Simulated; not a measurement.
All-electron atom: Rh+ in [Kr] 4d8.

All-electron calculation, scalar-relativistic Kohn-Sham, PBE, spin-unpolarised, spherical densities, point nucleus. Program: a radial shooting solver on a logarithmic mesh with Libxc functionals.

Energy parts (hartree):
| part | energy |
|---|---|
| total | -4783.84167 |
| kinetic | 4954.46106 |
| electron-nucleus | -11534.97227 |
| Hartree | 1935.01085 |
| exchange-correlation | -138.34131 |

Orbitals (lengths in bohr, moments of r in powers of bohr):
orbital  occ.  eigenvalue (hartree)     <r^2>   <1/r>      <r^4>
1s          2             -846.9463  0.001438   47.05  5.366e-06
2s          2             -123.0230   0.02374   10.65  0.0009692
2p          6             -110.2803   0.01869   10.32  0.0006944
3s          2             -22.21300    0.1746   3.710    0.04692
3p          6             -18.02366    0.1772   3.534    0.05075
3d         10             -11.32576    0.1640   3.307    0.05096
4s          2              -3.31426     1.091   1.399      1.802
4p          6              -2.13680     1.345   1.249      2.884
4d          8              -0.49918     2.928  0.8784      18.11
5s          0              -0.39616     10.06  0.4286      159.8
5p          0              -0.22758     17.04  0.3251      469.7

The highest occupied level is 4d at -13.583 eV. For comparison, the ionisation energy in NIST's Atomic Spectra Database is 18.080 eV (semi-empirical). In exact Kohn-Sham theory the highest level is minus the ionisation energy, but local and semilocal functionals leave it too shallow, through self-interaction and a potential that decays too fast; potentials with the right tail come closer. The density falls to 0.001 e/bohr^3 at r = 3.75 bohr. Summed over all electrons, <r^2> = 36.89 bohr^2, which gives a Langevin (diamagnetic) susceptibility term of -29.2 x 10^-6 cm^3/mol.

Beside tabulated values, note that spin-unpolarised runs miss the spin-polarisation part of the exchange energy of open shells.

Cost: the calculation behind this needed 0.15 s on one thread (processor not recorded).
